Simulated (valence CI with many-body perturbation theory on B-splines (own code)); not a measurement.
**Forbidden lines of Lr LV**

Calculated by configuration interaction combined with many-body perturbation theory (CI+MBPT): three valence electrons over a frozen Dirac-Fock core [Kr] 4d10, radial functions for each j: 8 s, 8 p, 9 d, 9 f, 6 g, 3 h, 2 i, with the one-electron correlation potential Σ1 (screened to all orders), the two-electron term Σ2, the three-electron term Σ3, Breit, model QED; selected single and double excitations, second order for the rest (own B-spline code, finite nucleus).

No measured spectrum was set against this ion. As an estimate, large intervals hold to a few tenths of a per cent, small ones and those within an open d or f shell to about a per cent. Core correlation moves these levels by up to 9100 cm⁻¹, and in measured spectra 5 to 20 % of such shifts remained as error; rates that hang on mixing are uncertain with them. Only levels of the ground parity were solved; by the run's estimate the other parity begins above the list, which can be wrong where configurations are misplaced.

Lines 51 to 100 of 120 in falling wavelength, among levels below 917490 cm⁻¹, chosen from the decays that carry over 1 % of a level's rate. Wavelengths and rates use the calculated energies. S is in atomic units (e²a₀⁴ for E2 and M2, e²a₀⁶ for E3), for M1 in squared Bohr magnetons. Weak lines are less certain than strong ones. Lines between different terms over intervals too small for the method are left out, as are lines whose strength nearly cancels. The highest levels of a list are the least certain.

Levels are named by their leading jj configuration (3d3/2^4 stands for four electrons in 3d with j = 3/2), which in mixed levels can hold well under half, so a name can repeat and another be missing. Letters in brackets count levels of one name in rising energy.

```csv
λ vac (nm),Upper,Lower,Type,A (s⁻¹),S (a.u.)
46.28,(4f5/2 4f7/2^2) J=1/2,(4f5/2^2 4f7/2) J=3/2 [b],M1,1.64e+05,1.20e+00
46.07,(4f5/2 4f7/2^2) J=1/2,(4f5/2^2 4f7/2) J=1/2,M1,2.09e+04,1.52e-01
45.82,(4f5/2 4f7/2^2) J=5/2 [c],(4f5/2 4f7/2^2) J=3/2 [a],M1,3.25e+03,6.96e-02
45.62,(4f5/2 4f7/2^2) J=5/2 [a],(4f5/2^2 4f7/2) J=7/2 [b],M1,2.93e+04,6.20e-01
45.38,(4f5/2 4f7/2^2) J=13/2 [b],(4f5/2^2 4f7/2) J=11/2 [b],M1,4.79e+04,2.33e+00
45.22,(4f5/2 4f7/2^2) J=7/2 [a],(4f5/2^2 4f7/2) J=7/2 [a],M1,7.14e+04,1.96e+00
45.21,(4f5/2 4f7/2^2) J=9/2 [b],(4f5/2^2 4f7/2) J=7/2 [b],M1,2.12e+05,7.27e+00
45.10,(4f5/2 4f7/2^2) J=15/2,(4f5/2^2 4f7/2) J=13/2,M1,1.03e+05,5.61e+00
44.71,(4f5/2 4f7/2^2) J=11/2 [a],(4f5/2^2 4f7/2) J=13/2,M1,1.46e+04,5.83e-01
44.53,(4f5/2 4f7/2^2) J=7/2 [a],(4f5/2^2 4f7/2) J=5/2 [a],M1,1.96e+05,5.13e+00
43.22,(4f5/2 4f7/2^2) J=3/2 [a],(4f5/2^2 4f7/2) J=3/2 [a],M1,2.62e+05,3.13e+00
42.73,(4f5/2 4f7/2^2) J=3/2 [a],(4f5/2^2 4f7/2) J=5/2 [a],M1,3.88e+04,4.49e-01
42.26,(4f7/2^3) J=9/2,(4f5/2 4f7/2^2) J=7/2 [a],M1,1.72e+05,4.82e+00
42.26,(4f5/2 4f7/2^2) J=3/2 [b],(4f5/2^2 4f7/2) J=3/2 [b],M1,8.49e+04,9.50e-01
42.08,(4f5/2 4f7/2^2) J=3/2 [b],(4f5/2^2 4f7/2) J=1/2,M1,1.73e+05,1.91e+00
42.07,(4f5/2 4f7/2^2) J=3/2 [b],(4f5/2^2 4f7/2) J=5/2 [b],M1,4.93e+04,5.44e-01
42.04,(4f5/2 4f7/2^2) J=13/2 [a],(4f5/2^2 4f7/2) J=11/2 [a],M1,3.84e+05,1.48e+01
41.93,(4f5/2 4f7/2^2) J=9/2 [a],(4f5/2^2 4f7/2) J=9/2 [a],M1,2.33e+05,6.36e+00
41.81,(4f7/2^3) J=9/2,(4f5/2 4f7/2^2) J=11/2 [a],M1,5.19e+04,1.41e+00
40.71,(4f5/2^2 4f7/2) J=9/2 [a],(4f5/2^3) J=9/2,M1,1.60e+05,4.00e+00
40.19,(4f5/2 4f7/2^2) J=13/2 [b],(4f5/2^2 4f7/2) J=15/2,M1,1.67e+04,5.64e-01
40.10,(4f5/2 4f7/2^2) J=5/2 [b],(4f5/2^2 4f7/2) J=3/2 [b],M1,8.33e+04,1.19e+00
40.07,(4f5/2 4f7/2^2) J=11/2 [a],(4f5/2^2 4f7/2) J=9/2 [a],M1,1.29e+05,3.70e+00
39.97,(4f7/2^3) J=9/2,(4f5/2 4f7/2^2) J=9/2 [a],M1,1.78e+05,4.22e+00
39.93,(4f5/2 4f7/2^2) J=5/2 [b],(4f5/2^2 4f7/2) J=5/2 [b],M1,1.79e+05,2.54e+00
39.67,(4f5/2 4f7/2^2) J=7/2 [a],(4f5/2^2 4f7/2) J=9/2 [a],M1,5.40e+03,1.00e-01
39.67,(4f5/2 4f7/2^2) J=5/2 [a],(4f5/2^2 4f7/2) J=7/2 [a],M1,6.07e+04,8.44e-01
39.55,(4f5/2 4f7/2^2) J=5/2 [a],(4f5/2^2 4f7/2) J=3/2 [a],M1,6.84e+04,9.41e-01
39.36,(4f5/2 4f7/2^2) J=9/2 [b],(4f5/2^2 4f7/2) J=7/2 [a],M1,2.21e+04,5.01e-01
39.26,(4f7/2^3) J=15/2,(4f5/2 4f7/2^2) J=13/2 [a],M1,3.06e+05,1.10e+01
39.14,(4f5/2 4f7/2^2) J=5/2 [a],(4f5/2^2 4f7/2) J=5/2 [a],M1,2.50e+04,3.33e-01
38.89,(4f5/2 4f7/2^2) J=17/2,(4f5/2^2 4f7/2) J=15/2,M1,1.05e+05,4.11e+00
38.63,(4f5/2^2 4f7/2) J=5/2 [b],(4f5/2^3) J=3/2,M1,6.90e+04,8.86e-01
38.63,(4f5/2^2 4f7/2) J=1/2,(4f5/2^3) J=3/2,M1,1.23e+05,5.24e-01
38.48,(4f5/2^2 4f7/2) J=3/2 [b],(4f5/2^3) J=3/2,M1,2.19e+03,1.85e-02
38.45,(4f5/2 4f7/2^2) J=5/2 [c],(4f5/2^2 4f7/2) J=7/2 [c],M1,1.45e+05,1.84e+00
37.90,(4f5/2 4f7/2^2) J=9/2 [c],(4f5/2^2 4f7/2) J=9/2 [b],M1,4.54e+04,9.18e-01
36.94,(4f5/2 4f7/2^2) J=5/2 [b],(4f5/2^2 4f7/2) J=7/2 [b],M1,7.77e+04,8.71e-01
36.89,(4f5/2 4f7/2^2) J=1/2,(4f5/2^2 4f7/2) J=3/2 [a],M1,1.49e+04,5.53e-02
36.89,(4f5/2 4f7/2^2) J=7/2 [b],(4f5/2^2 4f7/2) J=5/2 [b],M1,1.62e+05,2.41e+00
36.38,(4f5/2 4f7/2^2) J=9/2 [a],(4f5/2^2 4f7/2) J=11/2 [a],M1,3.79e+04,6.77e-01
36.21,(4f5/2 4f7/2^2) J=11/2 [b],(4f5/2^2 4f7/2) J=13/2,M1,1.68e+04,3.54e-01
36.16,(4f5/2^2 4f7/2) J=7/2 [a],(4f5/2^3) J=9/2,M1,3.87e+04,5.42e-01
35.51,(4f5/2 4f7/2^2) J=13/2 [b],(4f5/2^2 4f7/2) J=13/2,M1,4.82e+04,1.12e+00
34.98,(4f5/2 4f7/2^2) J=11/2 [a],(4f5/2^2 4f7/2) J=11/2 [a],M1,4.60e+04,8.77e-01
34.71,(4f5/2 4f7/2^2) J=7/2 [c],(4f5/2^2 4f7/2) J=9/2 [b],M1,1.01e+05,1.25e+00
34.43,(4f5/2 4f7/2^2) J=9/2 [c],(4f5/2^2 4f7/2) J=11/2 [b],M1,6.26e+04,9.48e-01
34.32,(4f5/2 4f7/2^2) J=7/2 [b],(4f5/2^2 4f7/2) J=7/2 [b],M1,1.78e+04,2.14e-01
33.98,(4f5/2 4f7/2^2) J=3/2 [b],(4f5/2^2 4f7/2) J=5/2 [a],M1,6.05e+04,3.52e-01
33.11,(4f5/2 4f7/2^2) J=11/2 [b],(4f5/2^2 4f7/2) J=9/2 [a],M1,7.94e+03,1.28e-01
```

Timing: the calculation behind this took 97 s (wall time) on one thread of Arm Neoverse V1. The host was shared with other jobs, which can slow a run.
